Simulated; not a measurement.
Values are calculated unless marked as measured or tabulated.
Initial-state core-level shifts of the polonium ion Po+ when its valence configuration changes from [Hg] 6p3. Level of theory: Dirac Kohn-Sham, BLYP, spin-unpolarised, spherical densities, point nucleus; open shells fill j = l - 1/2 first (a radial shooting solver on a logarithmic mesh with Libxc functionals). Shifts are changes of the shell-averaged eigenvalues in eV (positive: less bound).

| valence | 1s | 2p | 3s | 5s |
|---|---|---|---|---|
| [Xe] 4f14 5d10 6p5 | -4.089 | -3.955 | -3.979 | -3.910 |
| [Xe] 4f14 5d8 6s2 6p5 | -13.555 | -14.098 | -13.867 | -12.372 |
| [Xe] 4f14 5d10 6s1 6p4 | -2.082 | -2.016 | -2.027 | -1.994 |
| [Xe] 4f14 5d9 6s2 6p4 | -6.744 | -7.003 | -6.898 | -6.209 |
| [Xe] 4f14 5d10 6s1.5 6p3.5 | -1.051 | -1.019 | -1.024 | -1.008 |
| [Xe] 4f13 5d8 6s2 6p6 | -36.088 | -38.250 | -40.548 | -23.735 |
| [Xe] 4f13.5 5d10 6s1.5 6p4 | -11.997 | -12.731 | -14.019 | -6.598 |
| [Xe] 4f13.5 5d10 6s1 6p4.5 | -13.012 | -13.712 | -15.006 | -7.566 |
| [Xe] 4f14 5d8 6s1.5 6p5.5 | -14.535 | -15.045 | -14.818 | -13.293 |

Run times: 10 timed runs behind this took 0.19 to 0.31 s of wall time each (median 0.21 s), on one thread (processor not recorded).
